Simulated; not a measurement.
Reactions of ClH6NSi2 (`[SiH3]N[SiH2]Cl`).

Calculated with an electronic-structure code (gas phase, PBE0-D4/def2-TZVP geometries, no zero-point term in ΔE). CCSD(T)/CBS is the MP2 limit (def2-TZVPP, def2-QZVPP) plus CCSD(T) − MP2 in def2-TZVPP, frozen cores. This one scheme is used for every species. Open shells (•) are unrestricted, without spin–orbit coupling. For Ge, Se outer-core shells are correlated without core-valence functions, which leaves a few kJ/mol of doubt a bond. Scalar relativity is left out up to krypton. One conformer a species, not always the lowest.

(1) Order these by ΔE at CCSD(T)/CBS, lowest first. (Best estimate.)
A. `[SiH3]N[SiH2]Cl` + `[NH2][GeH3]` → `Cl[SiH2][NH][GeH3]` + `N[SiH3]`
B. `[SiH3]N[SiH2]Cl` + `C=N` → `C=N[SiH2]Cl` + `N[SiH3]`
C. `[SiH3]N[SiH2]Cl` + H–F → `F[SiH2]N[SiH3]` + HCl
D. `[SiH3]N[SiH2]Cl` + H₂Se → `[SiH3]N[SiH2][SeH]` + HCl
E. `[SiH3]N[SiH2]Cl` + H₂O → `O[SiH2]N[SiH3]` + HCl
F. `[SiH3]N[SiH2]Cl` → `N[SiH3]` + `[SiH]Cl`
G. `[SiH3]N[SiH2]Cl` + `F[C](F)F`• → `[SiH2]N[SiH2]Cl`• + trifluoromethane

Largest T1 diagnostic: 0.014, for `F[C](F)F`•.

Results:

(1) G (-71.8 kJ/mol), C (-41.8 kJ/mol), A (-3.6 kJ/mol), E (+5.6 kJ/mol), B (+23.7 kJ/mol), D (+38.5 kJ/mol), F (+270.1 kJ/mol).

Wall times of runs on species here (2 to 11 atoms): PBE0-D4/def2-TZVPP single point (17 runs), 0.15 to 4.1 s each; MP2/def2-QZVPP single point (8 runs), 6.5 to 27 s each. They ran on 2 to 4 threads of various AMD EPYC, Arm Neoverse and Intel Xeon processors (where recorded). Some hosts were shared with other jobs. The program was a development build.
